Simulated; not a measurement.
Reactions of CH7SSbSi, SMILES `[CH3][Sb]([SiH3])[SH]`.

Gas-phase electronic energies from the program, PBE0-D4/def2-TZVP geometries. CBS: MP2 limit from def2 TZ/QZ plus the TZ coupled-cluster correction, frozen cores. DFT in def2-TZVPP. Elements past krypton have def2 core potentials. For Mg, Sb, Sn outer-core shells are correlated without core-valence functions, which leaves a few kJ/mol of doubt a bond. One conformer a species, not always the lowest.

```
                                                                              reaction  MP2/CBS(def2) (eV)  HF/CBS(def2) (eV)  ωB97X-V (eV)
       `[CH3][Sb]([SiH3])[SH]` + `[OH][Mg][F]` → `[F][Mg][O][SiH3]` + `[CH3][SbH][SH]`               -0.82              -1.26         -0.90
                `[CH3][Sb]([SiH3])[SH]` + `CB1CN1` → `CB1CN1[SiH3]` + `[CH3][SbH][SH]`               -0.35              -0.67         -0.41
           `[CH3][Sb]([SiH3])[SH]` + `[OH][MgH]` → `[MgH][O][SiH3]` + `[CH3][SbH][SH]`               -0.83              -1.27         -0.91
       `[CH3][Sb]([SiH3])[SH]` + `[OH][Sn][F]` → `[F][Sn][O][SiH3]` + `[CH3][SbH][SH]`               -0.75              -1.17         -0.83
        `[CH3][Sb]([SiH3])[SH]` + `C[SiH](O)S` → `C[SiH](S)O[SiH3]` + `[CH3][SbH][SH]`               -0.65              -1.03         -0.73
`[CH3][Sb]([SiH3])[SH]` + `N[SiH2]O[SiH3]` → `[SiH3]N[SiH2]O[SiH3]` + `[CH3][SbH][SH]`               -0.15              -0.39         -0.24
```

Q: Give the CCSD(T)/CBS values in the same order. (An estimate is asked.)

A: the program gave: -0.87, -0.37, -0.87, -0.77, -0.68, -0.19 eV.

Largest T1 diagnostic: 0.018, for `[OH][Sn][F]`.

Wall times of runs on species here (4 to 14 atoms): PBE0-D4/def2-TZVPP single point (14 runs), 0.4 to 6.5 s each on 2 to 4 threads, plus one NVIDIA H100 GPU for one of the runs; PBE0-D4/def2-TZVP vibrational analysis (9 runs), 4.2 s to 2.5 min each on 2 to 4 threads. They ran on various AMD EPYC, Arm Neoverse and Intel Xeon processors (where recorded). Some hosts and some GPUs were shared, and the program was a development build.
